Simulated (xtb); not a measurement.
Intended: H$_{12}$MgO$_{6}$, charge +2, singlet, at a GFN2-xTB geometry (such geometries of metal compounds can be far from the true shape), atoms displaced at random by about 0.06 Å a coordinate, GFN2-xTB in xtb.

xtb was given this input:
```
$ xtb mol.xyz --gfn 2 --chrg 2 --uhf 0 --opt --alpb actonitrile --json

# file mol.xyz
19

Mg    -0.03454038     0.01473431     0.10992366
O     -0.68337699     1.65127981    -0.85206629
H     -1.46997814     1.71770763    -1.35086629
H     -0.28032981     2.41802451    -0.89122318
O      1.54286774     1.13132408     0.67376853
H      1.55823532     1.59619492     1.52307982
H      2.50120951     1.11095067     0.30177608
O      1.00096508    -0.52096831    -1.56929699
H      1.64480590    -1.19908531    -1.61585340
H      1.07346568    -0.04584110    -2.44087903
O     -1.08853102     0.49939158     1.57338150
H     -1.52347839     1.19076428     1.71811520
H     -1.07785994    -0.15729085     2.55942881
O     -1.61363612    -1.00948446    -0.66702312
H     -1.57897289    -1.52911290    -1.49202055
H     -2.52292070    -1.21223808    -0.17684225
O      0.63550645    -1.62715450     0.83370818
H      0.27584160    -2.50600677     0.89040018
H      1.50167626    -1.56488665     1.45360207
```

Output, abridged:

```
   ID    Z sym.   atoms
    1   12 Mg     1
    2    8 O      2, 5, 8, 11, 14, 17
    3    1 H      3, 4, 6, 7, 9, 10, 12, 13, 15, 16, 18, 19

           -------------------------------------------------
          |                Calculation Setup                |
           -------------------------------------------------

########################################################################
[ERROR] Program stopped due to fatal error
-2- Could not setup defaults
-1- solv_model_loadInternalParam: solvent: 'actonitrile' is not parametrized
########################################################################
```

Question: Find the mistake and give the fix.

Answer: The solvent name is misspelt. The program stops before any SCF cycle: `-1- solv_model_loadInternalParam: solvent: 'actonitrile' is not parametrized`. Mend: a solvent from the ALPB list, or none as in the mended run.
```diff
-$ xtb mol.xyz --gfn 2 --chrg 2 --uhf 0 --opt --alpb actonitrile --json
+$ xtb mol.xyz --gfn 2 --chrg 2 --uhf 0 --opt --json
```
The mended run converges to -30.28884 Eh.
